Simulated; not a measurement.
Computed with an electronic-structure code on PBE0-D4/def2-TZVP structures; ΔE is electronic, products minus reactants. CBS: MP2 limit from def2 TZ/QZ plus the TZ coupled-cluster correction, frozen cores. Functionals use def2-TZVPP. B3LYP here is the variant with VWN-RPA as its local correlation; programs differ in this. Each species was taken in one conformer, which may not be the lowest.

`BBC=C` + `NCF` → `C=CNCF` + `BB`  (substitution at a C–B bond)

```
             level  ΔE (kJ/mol)  difference from CCSD(T)/CBS
            PBE-D4         52.9                         -8.5
         r2SCAN-D4         52.6                         -8.8
           PBE0-D4         54.4                         -7.0
          B3LYP-D4         54.4                         -7.0
           ωB97X-V         52.7                         -8.7
           ωB97M-V         56.2                         -5.2
            B2PLYP         59.2                         -2.2
               PBE         54.9                         -6.5
            r2SCAN         53.2                         -8.2
              PBE0         56.1                         -5.3
             B3LYP         57.5                         -3.9
     HF/def2-TZVPP         61.2                         -0.2
    MP2/def2-TZVPP         60.8                         -0.6
SCS-MP2/def2-TZVPP         61.0                         -0.4
   CCSD/def2-TZVPP         61.0                         -0.4
CCSD(T)/def2-TZVPP         61.1                         -0.3
     HF/def2-QZVPP         61.0                         -0.4
    MP2/def2-QZVPP         60.9                         -0.5
SCS-MP2/def2-QZVPP         61.3                         -0.1
      HF/CBS(def2)         61.0                         -0.4
     MP2/CBS(def2)         61.1                         -0.3
    CCSD/CBS(def2)         61.3                         -0.1
       CCSD(T)/CBS         61.4                            0
```

Largest T1 diagnostic among the species: 0.012.

The D4 term adds −3.1 kJ/mol with B3LYP and −1.7 kJ/mol with PBE0; it sums over pairs of atoms, weighted by their polarisabilities, and B3LYP, whose exchange is more repulsive, gets the larger term.

CCSD(T)/CBS has its own doubt, a few kJ/mol and more with outer-core shells, so smaller differences from it don't rank the levels.

Wall times of runs on species here (6 to 11 atoms): PBE-D4/def2-TZVPP single point (4 runs), 0.8 to 2.6 s each on 2 to 4 threads; B3LYP-D4/def2-TZVPP single point (4 runs), 1 to 4.7 s each on 2 to 4 threads; B97M-V/def2-TZVPP single point (3 runs), 2.3 to 9 s each on 2 threads; wB97M-V/def2-TZVPP single point (4 runs), 3 to 10 s each on 2 to 4 threads; PBE0-D4/def2-TZVP relaxation (4 runs), 2.6 to 24 s each on 2 to 4 threads; CCSD(T)/def2-TZVPP single point (4 runs), 2.3 s to 1.9 min each on 2 to 4 threads. They ran on Arm Neoverse V1 or Arm Neoverse V2. The hosts were shared, and the program was a development build.
